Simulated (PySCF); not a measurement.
Mean harmonic wavenumber (cm⁻¹) of eight compounds of closed-shell metals: PBE-D3(BJ) beside PBE0-D3(BJ), computed with PySCF for isolated molecules in the bases named; differences from unrounded values. The eight are the first of their class met in an unordered collection, after screening for sound electronic states; none was chosen by its value. Each level has its own optimised geometry.

| molecule | basis | PBE0-D3(BJ) | PBE-D3(BJ) | difference |
|---|---|---|---|---|
| AlCl, SMILES [Al][Cl] (connectivity only; charge and spin as stated), neutral, multiplicity 1 | def2-TZVPD | 470 | 454 | -16 |
| Al(Me)(SH)2 (CH5AlS2), SMILES [Al]([SH])([CH3])[SH] | def2-SVP | 1144 | 1108 | -36 |
| C2H7MgNSe, SMILES C[N](C)[Mg][SeH] | def2-SVP | 1301 | ? | ? |
| Ga(F)2(OH)(SH2) (F2GaH3OS), SMILES S.[OH][Ga]([F])[F] (of its parts, which are bonded in the computed structure), neutral, multiplicity 1 | def2-SVP | 870 | ? | ? |
| CH₄BrGaO, SMILES [GaH]([O]C)[Br] | def2-SVP | 1213 | ? | ? |
| Al(H)2(Me)(AsH3) (CH8AlAs), SMILES [AsH3].[CH3][AlH2] (of its parts, which are bonded in the computed structure), neutral, multiplicity 1 | def2-SVP | 1191 | 1151 | -40 |
| Ga(F)(Me)2(OH2) (C₂H₈FGaO), SMILES O.[CH3][Ga]([CH3])[F] (of its parts, which are bonded in the computed structure), neutral, multiplicity 1 | def2-SVP | 1321 | 1279 | -42 |
| C₂H₅AlCl₂O, SMILES C([O][Al]([Cl])[Cl])C | def2-SVP | 1208 | 1168 | -41 |

Problem. What belongs in the gaps? (An estimate is asked for; the answer gives what the named calculation found.)

Solution. 
- CH₄BrGaO, SMILES [GaH]([O]C)[Br], PBE-D3(BJ): 1168
- CH₄BrGaO, SMILES [GaH]([O]C)[Br], difference: -45
- C2H7MgNSe, SMILES C[N](C)[Mg][SeH], PBE-D3(BJ): 1256
- C2H7MgNSe, SMILES C[N](C)[Mg][SeH], difference: -44
- Ga(F)2(OH)(SH2) (F2GaH3OS), SMILES S.[OH][Ga]([F])[F] (of its parts, which are bonded in the computed structure), neutral, multiplicity 1, PBE-D3(BJ): 836
- Ga(F)2(OH)(SH2) (F2GaH3OS), SMILES S.[OH][Ga]([F])[F] (of its parts, which are bonded in the computed structure), neutral, multiplicity 1, difference: -34

PBE-D3(BJ) lies below PBE0-D3(BJ) in 8 and above it in 0 of the eight; the mean signed difference is -37 and the largest -45 cm⁻¹.
